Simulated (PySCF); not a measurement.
Compound: [Pt(CN)(CO)3]-, C4NO3Pt (charge -1 and singlet state).
Structure used (PBE0-D3(BJ)/def2-SVP), in Å, numbered top down from 1:
```
atom  x, y, z in Å
Pt1   -0.0098   -0.0099   -0.1873
C2     0.2867   -0.0086    1.9032
N3     0.4485   -0.0084    3.0591
C4     1.7800   -0.0069   -0.9252
O5     2.8393   -0.0018   -1.3782
C6    -1.0045    1.6169   -0.5206
O7    -1.5979    2.5815   -0.7300
C8    -1.0081   -1.6336   -0.5191
O9    -1.6016   -2.5986   -0.7276
```

Theory: PBE0-D3(BJ)/def2-SVP geometry optimisation, gas phase, def2 core potentials past Kr in PySCF.

Which atoms are bound to Pt1, and at what distances?

4 atoms: C8 1.935 Å, C6 1.936 Å, C4 1.936 Å, C2 2.111 Å. The nearest atom not counted as bound is O9, at 3.09 Å (others tie with it).

List the angles at Pt1.

| angle | degrees | distance of the outer atoms (Å) |
| --- | --- | --- |
| C4–Pt1–C8 | 114.4 | 3.25 |
| C6–Pt1–C8 | 114.2 | 3.25 |
| C4–Pt1–C6 | 114.1 | 3.25 |
| C2–Pt1–C4 | 104.3 | 3.20 |
| C2–Pt1–C8 | 104.1 | 3.19 |
| C2–Pt1–C6 | 104.0 | 3.19 |

What is the shape at Pt1?

Distorted tetrahedral: angles from 104.0° to 114.4°; τ4 = (360° − α − β)/141° = 0.93 with α and β the two widest (0 for a square, 1 for a tetrahedron). The Pt–C distances aren't all alike: 1.935 to 2.111 Å.

What are the other bond lengths?

C2–N3 1.167 Å; C4–O5, C6–O7, C8–O9 1.152 Å.

Give some angles away from the centre.

Pt1–C2–N3 179.9°, Pt1–C4–O5 179.2°.

What are the rotational constants (commonest isotopes, rigid rotor)?

A = 978.3, B = 976.0, C = 908.8 MHz: an oblate symmetric top.

Point group: C3v (tolerance 0.08 Å). Charge -1, singlet. The geometry's basis has no diffuse functions, a weakness for an anion. No frequency check.

Time: 2.8 min; peak memory 0.55 GiB. Hardware: an Arm Neoverse V1 with one thread (shared host). This is the geometry optimisation.
